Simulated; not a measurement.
All-electron atom: Pu3+ in [Rn] 5f4 7s1 (not the ground configuration).

All-electron calculation, Dirac Kohn-Sham, PBE, spin-unpolarised, spherical densities, finite nucleus; open shells are shared between the two j in proportion to 2j + 1; Fermi nuclear charge, rms radius 5.8948 fm. Program: a radial shooting solver on a logarithmic mesh with Libxc functionals.

Energy parts (hartree):
total: -29667.9294
kinetic: 36705.0754
electron-nucleus: -76800.9160
Hartree: 10924.7718
exchange-correlation: -496.8606

Orbitals (lengths in bohr, moments of r in powers of bohr; <r^-3> diverges for s and p1/2; r(max) is where P^2 peaks):
1s1/2: occ. 2; eigenvalue (hartree) -4479.865; r(max) 0.007818; <1/r> 127.3; small-component weight 1.34e-01
2s1/2: occ. 2; eigenvalue (hartree) -844.5982; r(max) 0.04700; <1/r> 32.34; small-component weight 3.17e-02
2p1/2: occ. 2; eigenvalue (hartree) -816.0499; r(max) 0.03331; <1/r> 32.34; small-component weight 3.19e-02
2p3/2: occ. 4; eigenvalue (hartree) -659.4726; r(max) 0.04250; <r^-3> 38220; <1/r> 23.36; small-component weight 2.67e-02
3s1/2: occ. 2; eigenvalue (hartree) -215.6157; r(max) 0.1328; <1/r> 11.75; small-component weight 1.09e-02
3p1/2: occ. 2; eigenvalue (hartree) -202.3949; r(max) 0.1227; <1/r> 11.66; small-component weight 1.09e-02
3p3/2: occ. 4; eigenvalue (hartree) -166.1151; r(max) 0.1409; <r^-3> 9569; <1/r> 9.287; small-component weight 9.36e-03
3d3/2: occ. 4; eigenvalue (hartree) -144.9660; r(max) 0.1082; <r^-3> 1707; <1/r> 9.191; small-component weight 9.26e-03
3d5/2: occ. 6; eigenvalue (hartree) -137.6917; r(max) 0.1130; <r^-3> 1297; <1/r> 8.722; small-component weight 8.88e-03
4s1/2: occ. 2; eigenvalue (hartree) -56.53613; r(max) 0.2951; <1/r> 5.039; small-component weight 3.99e-03
4p1/2: occ. 2; eigenvalue (hartree) -50.49433; r(max) 0.2907; <1/r> 4.933; small-component weight 3.90e-03
4p3/2: occ. 4; eigenvalue (hartree) -40.93200; r(max) 0.3258; <r^-3> 2555; <1/r> 4.117; small-component weight 3.31e-03
4d3/2: occ. 4; eigenvalue (hartree) -31.26103; r(max) 0.3132; <r^-3> 429.5; <1/r> 3.939; small-component weight 3.10e-03
4d5/2: occ. 6; eigenvalue (hartree) -29.51363; r(max) 0.3232; <r^-3> 317.3; <1/r> 3.774; small-component weight 2.96e-03
4f5/2: occ. 6; eigenvalue (hartree) -16.79292; r(max) 0.2735; <r^-3> 79.41; <1/r> 3.516; small-component weight 2.62e-03
4f7/2: occ. 8; eigenvalue (hartree) -16.32892; r(max) 0.2778; <r^-3> 74.11; <1/r> 3.454; small-component weight 2.56e-03
5s1/2: occ. 2; eigenvalue (hartree) -13.60388; r(max) 0.6097; <1/r> 2.252; small-component weight 1.31e-03
5p1/2: occ. 2; eigenvalue (hartree) -11.21028; r(max) 0.6257; <1/r> 2.142; small-component weight 1.22e-03
5p3/2: occ. 4; eigenvalue (hartree) -8.88194; r(max) 0.6975; <r^-3> 620.1; <1/r> 1.839; small-component weight 1.01e-03
5d3/2: occ. 4; eigenvalue (hartree) -5.35207; r(max) 0.7490; <r^-3> 87.41; <1/r> 1.620; small-component weight 8.17e-04
5d5/2: occ. 6; eigenvalue (hartree) -5.00283; r(max) 0.7721; <r^-3> 63.68; <1/r> 1.558; small-component weight 7.72e-04
5f5/2: occ. 1.71429; eigenvalue (hartree) -1.27018; r(max) 0.9602; <r^-3> 8.110; <1/r> 1.072; small-component weight 3.92e-04
5f7/2: occ. 2.28571; eigenvalue (hartree) -1.22508; r(max) 0.9778; <r^-3> 7.414; <1/r> 1.048; small-component weight 3.77e-04
6s1/2: occ. 2; eigenvalue (hartree) -2.94497; r(max) 1.282; <1/r> 0.9665; small-component weight 3.34e-04
6p1/2: occ. 2; eigenvalue (hartree) -2.22134; r(max) 1.388; <1/r> 0.8669; small-component weight 2.74e-04
6p3/2: occ. 4; eigenvalue (hartree) -1.80732; r(max) 1.569; <r^-3> 107.0; <1/r> 0.7451; small-component weight 2.14e-04
7s1/2: occ. 1; eigenvalue (hartree) -0.89697; r(max) 2.877; <1/r> 0.4128; small-component weight 7.44e-05

The highest occupied level is 7s1/2 at -24.408 eV. The density falls to 0.001 e/bohr^3 at r = 4.14 bohr. The electron density at the nucleus is 7.245e+06 e/bohr^3. Summed over all electrons, <r^2> = 58.03 bohr^2, which gives a Langevin (diamagnetic) susceptibility term of -46 x 10^-6 cm^3/mol.

Time and hardware: the calculation behind this took 0.22 s of wall time on one thread (processor not recorded).
